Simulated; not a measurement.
cis-RuH2(dmpe)2 (C₁₂H₃₄P₄Ru), relaxed as a singlet with RKS PBE-D4/def2-SVP, starting from the GFN2-xTB geometry. Force threshold 0.03 eV/Å.

In the def2 sets Ru takes a core potential; there is no spin–orbit coupling. Single mean-field runs in def2-SVP are fitted with def2-universal-jkfit.

Start:

```xyz
51

C    -1.497    2.123   -1.548
C    -3.254    0.011   -1.125
C    -2.502    1.579    1.040
C    -1.434    1.968    2.044
C    -1.294   -0.392    3.643
C     0.944    1.243    3.357
C     0.784   -3.623   -1.165
C    -1.071   -2.256   -2.731
C     1.533   -1.219   -2.506
C     2.617   -0.692   -1.586
C     2.017    2.013   -1.011
C     3.306    0.417    0.865
P    -1.716    0.702   -0.394
P    -0.369    0.480    2.326
P     0.189   -1.914   -1.440
P     1.847    0.342   -0.250
Ru   -0.081   -0.632    0.390
H    -1.234   -1.577    0.830
H     0.832   -1.634    1.152
H    -2.454    2.603   -1.752
H    -1.070    1.754   -2.483
H    -0.809    2.844   -1.109
H    -4.062    0.743   -1.057
H    -3.518   -0.890   -0.572
H    -3.089   -0.248   -2.169
H    -3.188    0.854    1.494
H    -3.080    2.443    0.692
H    -1.862    2.326    2.987
H    -0.790    2.752    1.629
H    -1.494    0.260    4.495
H    -2.224   -0.775    3.223
H    -0.684   -1.242    3.950
H     0.507    1.709    4.241
H     1.643    0.463    3.657
H     1.474    1.995    2.772
H     1.002   -4.132   -2.106
H    -0.001   -4.150   -0.622
H     1.670   -3.587   -0.532
H    -0.658   -2.915   -3.496
H    -1.385   -1.318   -3.188
H    -1.930   -2.731   -2.258
H     1.093   -0.397   -3.085
H     1.910   -1.976   -3.202
H     3.378   -0.117   -2.125
H     3.102   -1.530   -1.072
H     3.063    2.227   -1.236
H     1.427    2.057   -1.925
H     1.638    2.758   -0.310
H     4.220    0.522    0.278
H     3.214    1.264    1.544
H     3.337   -0.504    1.447
```

```
step  energy (eV)  largest force component (eV/Å)  SCF passes
   1  -52687.0021                           1.740          21
   2  -52687.4935                           0.766          21
   3  -52687.5740                           0.192          21
   4  -52687.5847                           0.071          21
   5  -52687.5876                           0.044          20
   6  -52687.5889                           0.039          21
   7  -52687.5903                           0.023          21
   8  -52687.5918                           0.019          20
   9  -52687.5931                           0.025          20
  10  -52687.5940                           0.033          21
  11  -52687.5941                           0.082          20
  12  -52687.5947                           0.041          21
  13  -52687.5951                           0.023          15
```

Force components are those of the run's own axes.

End:

Cartesian coordinates in Å:
```
C -1.513 2.351 -1.447
C -3.273 0.140 -1.273
C -2.618 1.571 1.103
C -1.586 1.904 2.178
C -1.243 -0.570 3.660
C 0.943 1.223 3.380
C 0.703 -3.706 -1.019
C -1.078 -2.290 -2.721
C 1.651 -1.391 -2.495
C 2.719 -0.771 -1.598
C 2.065 2.019 -1.253
C 3.366 0.595 0.820
P -1.772 0.820 -0.411
P -0.404 0.454 2.365
P 0.213 -1.968 -1.430
P 1.926 0.396 -0.340
Ru -0.069 -0.550 0.339
H -1.272 -1.591 0.790
H 0.868 -1.614 1.189
H -2.458 2.908 -1.624
H -1.078 2.059 -2.424
H -0.787 3.016 -0.940
H -4.108 0.871 -1.285
H -3.591 -0.783 -0.750
H -3.020 -0.125 -2.319
H -3.323 0.795 1.471
H -3.224 2.456 0.811
H -2.056 2.165 3.151
H -0.965 2.773 1.867
H -1.421 -0.008 4.600
H -2.202 -0.939 3.249
H -0.609 -1.456 3.865
H 0.551 1.653 4.324
H 1.701 0.451 3.617
H 1.434 2.023 2.793
H 0.873 -4.327 -1.923
H -0.100 -4.154 -0.400
H 1.620 -3.675 -0.400
H -0.723 -3.010 -3.486
H -1.348 -1.337 -3.216
H -1.984 -2.695 -2.230
H 1.236 -0.629 -3.191
H 2.049 -2.223 -3.114
H 3.504 -0.241 -2.179
H 3.227 -1.558 -1.000
H 3.108 2.245 -1.559
H 1.419 1.989 -2.152
H 1.696 2.836 -0.599
H 4.316 0.769 0.272
H 3.188 1.450 1.500
H 3.451 -0.324 1.433
```

By distances, no bond broke or formed. The bond that changes most is Ru17–H18, from 1.55 to 1.65 Å (atoms count from 1).

The force fell under the threshold at step 7, but the optimiser went on and released 0.005 eV more. No frequencies were taken in this run, so the end may be a saddle point.

Run time 47 s (4 threads of AMD EPYC 7R13 on a shared host and a share (37 GiB) of an NVIDIA H100 80GB HBM3), peak host memory 0.93 GiB.
